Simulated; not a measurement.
Task: Valence configurations of Ra II (all share [Rn]). Method: Dirac Kohn-Sham, LDA (Slater exchange, Perdew-Wang correlation), spin-unpolarised, spherical densities, point nucleus; open shells are shared between the two j in proportion to 2j + 1; computed with a radial shooting solver on a logarithmic mesh with Libxc functionals. Order these by energy: 7p1; 6d0.5 7s0.5; 7s0.5 7p0.5; 5f0.5 7s0.5; 5f1; 7s1.

Result: From the lowest, in eV above it: 7s1 0.000; 6d0.5 7s0.5 0.829; 7s0.5 7p0.5 1.552; 5f0.5 7s0.5 2.774; 7p1 3.114; 5f1 5.561. NIST lists [Rn] 7s1 as the ground configuration; this level of theory agrees among the configurations tried. The energies are those of spherical spin-averaged densities, not of single terms.

Run times: 6 timed runs behind this took 0.25 to 0.33 s of wall time each (median 0.28 s), on one thread (processor not recorded).
